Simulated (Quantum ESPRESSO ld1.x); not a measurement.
Input file for ld1.x (Quantum ESPRESSO 7.5):

```
 &input
    atom='At',
    iswitch=1,
    rel=2,
    dft='PBE',
    config='[Hg]',
    rel_dist='average',
    verbosity='high',
    lsmall=.true.,
    prefix='ld1',
    max_out_wfc=37,
    file_charge='ld1.rho',
 /
```

Output (excerpt):

```
     Program LD1 v.7.5 starts

     --------------------------- All-electron run ----------------------------

     dirac relativistic calculation

     atomic number is 85.00
     dft =PBE   lsd =0 sic =0 latt =0  beta=0.20 tr2=1.0E-14
     Exchange-correlation= PBE
                           (   1   4   3   4   0   0   0)
     mesh =2131 r(mesh) =  99.22091 a.u. xmin = -8.00 dx = 0.00800
     1 Ry =  13.60569312 eV, c = 137.03599908

     n l j   nl                  e(Ry)          e(Ha)          e(eV)
     Spin orbit split results
     1 0 0.5 1S 1( 2.00)   -7042.241791121   -3521.120895561 -95814.5807079
     2 0 0.5 2S 1( 2.00)   -1278.768795554    -639.384397777 -17398.5358076
     2 1 0.5 2P 1( 2.00)   -1229.645508623    -614.822754312 -16730.1794404
     2 1 1.5 2P 1( 4.00)   -1038.488095218    -519.244047609 -14129.3503354
     3 0 0.5 3S 1( 2.00)    -315.026928295    -157.513464148  -4286.1597119
     3 1 0.5 3P 1( 2.00)    -292.836768000    -146.418384000  -3984.2472005
     3 1 1.5 3P 1( 4.00)    -249.741509382    -124.870754691  -3397.9063367
     4 0 0.5 4S 1( 2.00)     -77.297575217     -38.648787609  -1051.6870876
     4 1 0.5 4P 1( 2.00)     -67.570257573     -33.785128786   -919.3401888
     4 1 1.5 4P 1( 4.00)     -56.806809372     -28.403404686   -772.8960156
     3 2 1.5 3D 1( 4.00)    -213.736110361    -106.868055180  -2908.0279269
     3 2 2.5 3D 1( 6.00)    -204.677652796    -102.338826398  -2784.7813331
     5 0 0.5 5S 1( 2.00)     -17.693777387      -8.846888693   -240.7361053
     5 1 0.5 5P 1( 2.00)     -14.218834063      -7.109417031   -193.4570928
     5 1 1.5 5P 1( 4.00)     -12.018833521      -6.009416760   -163.5245606
     4 2 1.5 4D 1( 4.00)     -41.075589851     -20.537794926   -558.8618704
     4 2 2.5 4D 1( 6.00)     -39.068946683     -19.534473341   -531.5600992
     6 0 0.5 6S 1( 2.00)      -5.061571772      -2.530785886    -68.8661923
     5 2 1.5 5D 1( 4.00)      -7.058438993      -3.529219497    -96.0349549
     5 2 2.5 5D 1( 6.00)      -6.761967075      -3.380983537    -92.0012489
     4 3 2.5 4F 1( 6.00)     -18.571448517      -9.285724259   -252.6774294
     4 3 3.5 4F 1( 8.00)     -18.093806331      -9.046903166   -246.1787764
     Averaged results
     1 0     1S 1( 2.00)   -7042.241791121   -3521.120895561 -95814.5807079
     2 0     2S 1( 2.00)   -1278.768795554    -639.384397777 -17398.5358076
     2 1     2P 1( 6.00)   -1102.207233020    -551.103616510 -14996.2933704
     3 0     3S 1( 2.00)    -315.026928295    -157.513464148  -4286.1597119
     3 1     3P 1( 6.00)    -264.106595588    -132.053297794  -3593.3532913
     4 0     4S 1( 2.00)     -77.297575217     -38.648787609  -1051.6870876
     4 1     4P 1( 6.00)     -60.394625439     -30.197312720   -821.7107400
     3 2     3D 1(10.00)    -208.301035822    -104.150517911  -2834.0799706
     5 0     5S 1( 2.00)     -17.693777387      -8.846888693   -240.7361053
     5 1     5P 1( 6.00)     -12.752167035      -6.376083517   -173.5020713
     4 2     4D 1(10.00)     -39.871603950     -19.935801975   -542.4808077
     6 0     6S 1( 2.00)      -5.061571772      -2.530785886    -68.8661923
     5 2     5D 1(10.00)      -6.880555842      -3.440277921    -93.6147313
     4 3     4F 1(14.00)     -18.298510125      -9.149255063   -248.9639134

     final scf error:  9.3E-15 reached in  28 iterations

     Etot =  -45844.817384 Ry,  -22922.408692 Ha, -623750.516613 eV

     Ekin =   54152.859013 Ry,   27076.429507 Ha,  736787.181468 eV
     Encl = -116354.574175 Ry,  -58177.287087 Ha,-1583084.629681 eV
     Eh   =   17184.944574 Ry,    8592.472287 Ha,  233813.082209 eV
     Exc  =    -828.046797 Ry,    -414.023398 Ha,  -11266.150610 eV

     normalization and overlap integrals

     s(1S/1S) =  1.000000  <r> =   0.0153  <r2> =    0.0003  r(max) =   0.0093
     LC norm =  0.89371745 + SC norm =  0.10628255 =  1.00000000
     s(2S/2S) =  1.000000  <r> =   0.0636  <r2> =    0.0049  r(max) =   0.0542
     LC norm =  0.97533540 + SC norm =  0.02466460 =  1.00000000
     s(2P/2P) =  1.000000  <r> =   0.0520  <r2> =    0.0034  r(max) =   0.0400
     LC norm =  0.97524365 + SC norm =  0.02475635 =  1.00000000
     s(2P/2P) =  1.000000  <r> =   0.0613  <r2> =    0.0046  r(max) =   0.0477
     LC norm =  0.97846658 + SC norm =  0.02153342 =  1.00000000
     s(3S/3S) =  1.000000  <r> =   0.1652  <r2> =    0.0314  r(max) =   0.1534
     LC norm =  0.99164773 + SC norm =  0.00835227 =  1.00000000
     s(3P/3P) =  1.000000  <r> =   0.1559  <r2> =    0.0284  r(max) =   0.1428
     LC norm =  0.99170293 + SC norm =  0.00829707 =  1.00000000
     s(3P/3P) =  1.000000  <r> =   0.1728  <r2> =    0.0347  r(max) =   0.1584
     LC norm =  0.99264331 + SC norm =  0.00735669 =  1.00000000
     s(4S/4S) =  1.000000  <r> =   0.3630  <r2> =    0.1489  r(max) =   0.3442
     LC norm =  0.99707581 + SC norm =  0.00292419 =  1.00000000
     s(4P/4P) =  1.000000  <r> =   0.3632  <r2> =    0.1503  r(max) =   0.3414
     LC norm =  0.99717515 + SC norm =  0.00282485 =  1.00000000
     s(4P/4P) =  1.000000  <r> =   0.3982  <r2> =    0.1802  r(max) =   0.3728
     LC norm =  0.99753727 + SC norm =  0.00246273 =  1.00000000
     s(3D/3D) =  1.000000  <r> =   0.1498  <r2> =    0.0263  r(max) =   0.1236
     LC norm =  0.99275407 + SC norm =  0.00724593 =  1.00000000
     s(3D/3D) =  1.000000  <r> =   0.1548  <r2> =    0.0280  r(max) =   0.1276
     LC norm =  0.99300042 + SC norm =  0.00699958 =  1.00000000
     s(5S/5S) =  1.000000  <r> =   0.7886  <r2> =    0.6960  r(max) =   0.7359
     LC norm =  0.99916280 + SC norm =  0.00083720 =  1.00000000
     s(5P/5P) =  1.000000  <r> =   0.8335  <r2> =    0.7814  r(max) =   0.7659
     LC norm =  0.99925163 + SC norm =  0.00074837 =  1.00000000
     s(5P/5P) =  1.000000  <r> =   0.9178  <r2> =    0.9470  r(max) =   0.8431
     LC norm =  0.99936738 + SC norm =  0.00063262 =  1.00000000
     s(4D/4D) =  1.000000  <r> =   0.3999  <r2> =    0.1846  r(max) =   0.3640
     LC norm =  0.99774160 + SC norm =  0.00225840 =  1.00000000
     s(4D/4D) =  1.000000  <r> =   0.4109  <r2> =    0.1947  r(max) =   0.3728
     LC norm =  0.99783313 + SC norm =  0.00216687 =  1.00000000
     s(6S/6S) =  1.000000  <r> =   1.7758  <r2> =    3.5059  r(max) =   1.6378
     LC norm =  0.99980791 + SC norm =  0.00019209 =  1.00000000
     s(5D/5D) =  1.000000  <r> =   1.0838  <r2> =    1.3396  r(max) =   0.9506
     LC norm =  0.99954710 + SC norm =  0.00045290 =  1.00000000
     s(5D/5D) =  1.000000  <r> =   1.1165  <r2> =    1.4215  r(max) =   0.9737
     LC norm =  0.99957131 + SC norm =  0.00042869 =  1.00000000
     s(4F/4F) =  1.000000  <r> =   0.4147  <r2> =    0.2042  r(max) =   0.3254
     LC norm =  0.99818568 + SC norm =  0.00181432 =  1.00000000
     s(4F/4F) =  1.000000  <r> =   0.4206  <r2> =    0.2099  r(max) =   0.3307
     LC norm =  0.99822300 + SC norm =  0.00177700 =  1.00000000

     LC charge = 79.38979744 + SC charge =  0.61020256 = 80.00000000

     ------------------------ End of All-electron run ------------------------
```

Run on one thread of a shared host, so times are rough (Intel(R) Xeon(R) Processor @ 2.60GHz): 0.57 s of CPU time, 1.6 s wall, 28 iterations on 2131 mesh points.
